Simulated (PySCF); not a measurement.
Z-matrix (Å, degrees):
```
C
H 1 1.0820
Si 1 1.8117 2 124.63
H 3 1.4780 1 120.27 2 -117.58
H 3 1.4905 4 111.89 1 -149.06
Si 1 1.9033 2 120.69 3 108.70
H 3 1.6140 4 102.19 5 -110.50
Si 1 1.9365 2 120.34 3 -147.60
H 8 1.5278 1 95.55 2 151.89
H 8 1.6990 9 85.83 4 -105.61
```
Charge 0, multiplicity 1.

### Question
Give the dipole moment, HOMO–LUMO gap, total energy, HOMO and LUMO at the level PySCF 2.14.0 with PBE0-D3(BJ)/def2-TZVP.

### Answer

The dipole moment is 2.28 D, the HOMO–LUMO gap is 4.41 eV and the total energy is -24755.26 eV. The HOMO is -6.17 eV and the LUMO is -1.76 eV.
